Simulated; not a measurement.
Reactions of CH6BFOSi, SMILES `FCOB[SiH3]`.

Calculated with an electronic-structure code (gas phase, PBE0-D4/def2-TZVP geometries, no zero-point term in ΔE). CCSD(T)/CBS is the MP2 limit (def2-TZVPP, def2-QZVPP) plus CCSD(T) − MP2 in def2-TZVPP, frozen cores. This one scheme is used for every species. Elements past krypton have def2 core potentials. For Br, Cd outer-core shells are correlated without core-valence functions, which leaves a few kJ/mol of doubt a bond. Scalar relativity is left out up to krypton. One conformer a species, not always the lowest.

(1) Order these by ΔE at CCSD(T)/CBS, lowest first. (An estimate is asked.)
A. `FCOB[SiH3]` + `CC(C)O[SiH3]` → `FCOBO[SiH3]` + `CC(C)[SiH3]`
B. `FCOB[SiH3]` + H–F → `FB[SiH3]` + `OCF`
C. `FCOB[SiH3]` + `[OH][Cd][Br]` → `[SiH3][O][Cd][Br]` + `BOCF`
D. `FCOB[SiH3]` + `O=C[SiH2][SiH3]` → `O=C[SiH]([SiH3])[SiH3]` + `BOCF`
E. `FCOB[SiH3]` + CH₄ → `CB[SiH3]` + `OCF`
F. `FCOB[SiH3]` + `CO[SiH2]S` → `CO[SiH2]S[SiH3]` + `BOCF`

Largest T1 diagnostic: 0.016, for `O=C[SiH]([SiH3])[SiH3]`.

Answers

(1) A (-2.29 eV), C (-1.36 eV), F (-0.99 eV), D (-0.39 eV), B (-0.03 eV), E (+1.35 eV).

Wall-clock times of runs on species here: PBE0-D4/def2-TZVP vibrational analysis (15 runs), 1.2 s to 4.1 min each. They ran on 2 to 4 threads of various AMD EPYC and Arm Neoverse processors (where recorded), plus one NVIDIA H100 GPU for one of the runs. Some shared hosts and GPUs; development build.
